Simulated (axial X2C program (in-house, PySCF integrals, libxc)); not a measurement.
# RfBr: from Re and ωe to a spectrum

A bond curve at the PBE0 level, with spin–orbit coupling, was computed with an in-house relativistic program for diatomic molecules (basis Rf dyall-v2z [12s14p10d8f], Br dyall-v2z [7s8p5d] (cores contracted in-house)) for the state Ω = 3/2 (⟨Sz⟩ = -0.42, ⟨Lz⟩ = 1.92 at PBE0). Its fit gives Re = 2.5438 Å, ωe = 218.7 cm⁻¹, ωexe = 0.411 cm⁻¹ and αe = 1.193e-04 cm⁻¹; the masses are 267.0000 and 78.9183 u. Two-component means X2C with spin–orbit coupling and atomic mean-field Coulomb and Gaunt terms.

(1) Find the reduced mass, Be and the force constant.

(2) The dipole moment p changes by 5.28 D/Å at Re. What harmonic infrared intensity follows?

(3) Where do the fundamental and the first overtone lie?

(4) Estimate the centrifugal constant by the Kratzer relation.

(5) A Morse curve ties αe to the other constants (Pekeris). How well does that hold?

One determinant describes the state; a PBE0 search over occupations chose it and may have missed a lower one. Density functionals use the spin component along the axis (collinear). Other states lie close and PBE0, whose exact exchange favours high spin, may order them wrongly; the determinant shown need not be the ground state. The nearest other 2c determinant of the search, Ω = 1/2, lies 0.26 eV up at the distance of the search. The functionals have no current-density term, which raises determinants with orbital currents, atoms included.

Answers

(1) From the PBE0 values: μ = 60.9138 u. Be = 16.8576/(μ Re²) = 0.04277 cm⁻¹. k = 5.8918×10⁻⁷ μ ωe² = 1.72 mdyn/Å.

(2) I = 42.256 × (dp/dR)²/μ = 19 km/mol.

(3) ν(1←0) = ωe − 2ωexe = 217.9 cm⁻¹; ν(2←0) = 2ωe − 6ωexe = 434.9 cm⁻¹.

(4) D = 4Be³/ωe² = 6.54e-09 cm⁻¹.

(5) αe(Morse) = 6Be²/ωe × (√(ωexe/Be) − 1) = 1.054e-04 cm⁻¹; the PBE0 curve gives 1.193e-04 cm⁻¹, a ratio of 0.88.

The calculation behind this (2 atoms in its input) took 24 s of wall time on one thread (processor not recorded).
